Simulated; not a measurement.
Consider the hydrogenolysis of the Si–N bond: `N[SiH2]CBS` + H₂ → `[SiH3]CBS` + NH₃.

Calculated with an electronic-structure code (gas phase, PBE0-D4/def2-TZVP geometries, no zero-point term in ΔE). CBS: MP2 limit from def2 TZ/QZ plus the TZ coupled-cluster correction, frozen cores. This one scheme is used for every species. Functionals use def2-TZVPP. Each species was taken in one conformer, which may not be the lowest.

CCSD(T)/CBS gives +33.2 kJ/mol.

Problem. Another level gave +36.1 kJ/mol. Which?
A. r2SCAN-D4/def2-TZVPP
B. PBE0/def2-TZVPP
C. PBE0-D4/def2-TZVPP
D. HF/def2-TZVPP

Solution. A. r2SCAN-D4 36.1, PBE0-D4 30.0, PBE0 24.1, HF/def2-TZVPP 16.1 kJ/mol.

Largest T1 diagnostic among the species: 0.013.

In def2-TZVPP, CCSD(T) changes the Hartree–Fock value by +14.2 kJ/mol (the triples alone add +3.4 kJ/mol) and MP2 changes it by +22.0 kJ/mol. The D4 term adds +10.7 kJ/mol with B3LYP and +5.9 kJ/mol with PBE0; it sums over pairs of atoms, weighted by their polarisabilities, and B3LYP, whose exchange is more repulsive, gets the larger term.

B3LYP here is the variant with VWN-RPA as its local correlation; programs differ in this.

CCSD(T)/CBS has its own doubt, a few kJ/mol and more with outer-core shells, so smaller differences from it don't rank the levels.

Wall times of runs on species here (2 to 13 atoms): PBE0-D4/def2-TZVPP single point (4 runs), 0.05 to 4.9 s each; CCSD(T)/def2-TZVPP single point (4 runs), 0.1 s to 7.6 min each. They ran on 2 to 4 threads of various AMD EPYC and Arm Neoverse processors (where recorded). Some hosts were shared, and the program was a development build.
